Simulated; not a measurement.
Program: an electronic-structure code. Geometries: PBE0-D4/def2-TZVP. ΔE: electronic, gas phase. CCSD(T)/CBS adds triple-zeta CCSD(T) − MP2 to the extrapolated MP2 energy (def2 sets, frozen cores). This one scheme is used for every species. DFT in def2-TZVPP. For Ge outer-core shells are correlated without core-valence functions, which leaves a few kJ/mol of doubt a bond. Scalar relativity is left out up to krypton. One conformer a species, not always the lowest.

Consider the formal exchange of groups at a Ge–C bond: `C#[C][GeH]([NH2])[SH]` + `C#CO` → `[NH2][GeH]([OH])[SH]` + `C#CC#C`.

CCSD(T)/CBS gives -1.29 eV.

Question: Another level gave -1.26 eV. Which?
A. r2SCAN-D4/def2-TZVPP
B. ωB97M-V/def2-TZVPP
C. PBE0-D4/def2-TZVPP
D. PBE/def2-TZVPP

Answer: C. PBE0-D4 -1.26, ωB97M-V -1.19, PBE -1.35, r2SCAN-D4 -1.40 eV.

Largest T1 diagnostic among the species: 0.014.

From PBE to PBE0 (25 % exact exchange), in def2-TZVPP and without D4, ΔE moves by +0.08 eV. In def2-TZVPP, CCSD(T) changes the Hartree–Fock value by −0.06 eV (the triples alone add −0.03 eV) and MP2 changes it by −0.16 eV.

CCSD(T)/CBS has its own doubt, a few kJ/mol and more with outer-core shells, so smaller differences from it don't rank the levels.

Wall times of runs on species here (5 to 10 atoms): PBE0-D4/def2-TZVPP single point (4 runs), 0.45 to 2.9 s each; CCSD(T)/def2-TZVPP single point (4 runs), 2.7 s to 2.1 min each. They ran on 4 threads of various Arm Neoverse and Intel Xeon processors (where recorded). Some hosts were shared with other jobs. The program was a development build.
